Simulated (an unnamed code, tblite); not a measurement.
Removing and adding an electron: TaCpOCl2 (C₅H₅Cl₂OTa). Total charge 0; singlet. Geometry: PBE-D4/def2-SVP. The unnamed code, gas phase; energy differences of separate SCF runs; the oxidised species was run as a doublet alone; the reduced species was run as a doublet alone.

```xyz
14

Ta   -1.245    0.094    0.571
C     0.759    0.951   -0.876
C     0.291   -0.280   -1.412
C     0.464   -1.299   -0.419
C     1.034   -0.687    0.740
C     1.193    0.708    0.461
H     0.715    1.929   -1.370
H    -0.147   -0.426   -2.407
H     0.202   -2.359   -0.522
H     1.280   -1.195    1.680
H     1.581    1.460    1.159
O    -1.776   -1.149    1.666
Cl   -2.911    0.178   -1.066
Cl   -1.440    2.076    1.794
```

In the def2 sets Ta takes a core potential; there is no spin–orbit coupling. The xTB rows come from tblite. LC-ωPBE has ω = 0.4 bohr⁻¹.

| level | −HOMO (eV) | vertical IE (eV) | −LUMO (eV) | vertical EA (eV) | HOMO–LUMO gap (eV) | IE − EA (eV) | remarks |
| --- | --- | --- | --- | --- | --- | --- | --- |
| GFN1-xTB | 12.04 | 14.53 | 9.23 | 6.83 | 2.81 | 7.70 | – |
| GFN2-xTB | 11.20 | 13.76 | 8.73 | 6.28 | 2.47 | 7.48 | – |
| PBE0-D4/def2-SVP | 7.88 | – | 2.40 | 0.78 | 5.48 | – | HOMO above zero (-1 doublet) |
| LC-ωPBE/def2-TZVP | 10.33 | 9.82 | 0.22 | – | 10.11 | – | – |

Estimate the rows for PBE-D4/def2-SVP, PBE-D4/def2-TZVP, PBE0-D4/def2-TZVP.


```csv
level,−HOMO (eV),vertical IE (eV),−LUMO (eV),vertical EA (eV),HOMO–LUMO gap (eV),IE − EA (eV),remarks
PBE-D4/def2-SVP,6.67,–,3.13,0.52,3.55,–,HOMO above zero (-1 doublet)
PBE-D4/def2-TZVP,6.65,9.18,3.15,–,3.49,–,–
PBE0-D4/def2-TZVP,7.79,9.47,2.36,–,5.43,–,–
```

   A HOMO above zero means that the electron is unbound at that level or that self-interaction error raises the level; the energy of removing that electron tells which. Raw xTB energy differences between charge states are shifted by several eV; the methods need an empirical correction for them. Sets without diffuse functions give affinities that are too small.

Wall times with 14 atoms in the input: PBE-D4/def2-SVP single point in the unnamed code (2 runs), 3.6 to 7 s each on 4 threads; PBE0-D4/def2-SVP single point in the unnamed code (2 runs), 5.5 to 13 s each on 4 threads; PBE-D4/def2-TZVP single point in the unnamed code (2 runs), 7 to 17 s each on 4 threads; PBE0-D4/def2-TZVP single point in the unnamed code (2 runs), 14 to 42 s each on 4 threads; LC-wPBE/def2-TZVP single point in the unnamed code (2 runs), 12 to 46 s each on 4 threads. They ran on Arm Neoverse V1. The hosts were shared, so the times are rough. The unnamed code was a development build.
